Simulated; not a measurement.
A nudged elastic band was laid between two geometries of C2H4AlB (8 atoms, charge 0, multiplicity 1).

Computed with an electronic-structure code, RKS B3LYP-D4/def2-SVP.

* movable images: 5
* climbing image: yes
* spring: 5.0 eV/Å²
* optimiser: quadratic models (default)
* start path: IDPP
* force threshold: 0.05 eV/Å
* iteration limit: 60
* end points: relaxed

Initial state:

```xyz
8
Properties=species:S:1:pos:R:3
B -0.981 1.624 -0.669
Al 0.721 0.401 -0.374
C 0.517 -1.258 0.570
C 0.358 -2.309 1.175
H -1.699 1.525 -1.639
H -1.317 2.480 0.118
H 2.177 0.772 -0.889
H 0.223 -3.234 1.707
```

Final state:

```xyz
8
Properties=species:S:1:pos:R:3
B -0.981 1.624 -0.671
Al 0.720 0.400 -0.373
C 0.518 -1.258 0.574
C 0.359 -2.309 1.179
H -1.316 2.483 0.113
H -1.698 1.524 -1.642
H 2.175 0.771 -0.890
H 0.225 -3.234 1.711
```

(1) What changes between the two ends?

(2) Give the energies along the band, and the barrier.

(3) What is the geometry of the highest image?

(4) What are the harmonic wavenumbers there?

The band took 6 iterations and of the order of 80 core-seconds.

Answers

(1) No bond is made or broken. The dihedral H6–B1–Al2–C3 goes from 90 to -90°. The two ends are copies of one structure, up to a mirror image or an exchange of like atoms.

(2) The forces met the threshold. The highest image is number 3 of 0 to 6, 0.140 eV above the ends, which have the same energy within 2 meV. A vibrational analysis at the climbing image gives one clearly imaginary mode, 204i cm⁻¹: a first-order saddle point.

```tsv
image	path coordinate (Å)	energy (eV)	dihedral H6–B1–Al2–C3 (°)
0	0.00	0.000	90
1	0.70	0.033	61
2	1.40	0.103	31
3	2.10	0.140	0
4	2.80	0.103	-31
5	3.49	0.033	-61
6	4.19	0.000	-90
```

(3) 
```xyz
8
Properties=species:S:1:pos:R:3:forces:R:3
B -1.100 1.526 -0.821 0.01 -0.01 0.00
Al 0.516 0.109 -0.717 0.00 0.00 0.00
C 0.635 -1.102 0.769 0.00 0.00 0.00
C 0.698 -1.867 1.722 0.01 0.00 0.00
H -1.215 2.307 -1.737 0.00 0.01 -0.01
H -1.952 1.593 0.034 -0.01 0.00 0.00
H 1.660 -0.023 -1.807 0.00 0.00 0.00
H 0.759 -2.543 2.557 -0.01 0.00 0.00
```

(4) 204i, 111, 192, 274, 419, 502, 571, 605, 716, 720, 768, 826, 1153, 1924, 2101, 2555, 2643, 3448 cm⁻¹.

The run took 85 s on 1 thread of Arm Neoverse V2, with other jobs on the host, peak memory 0.14 GiB.
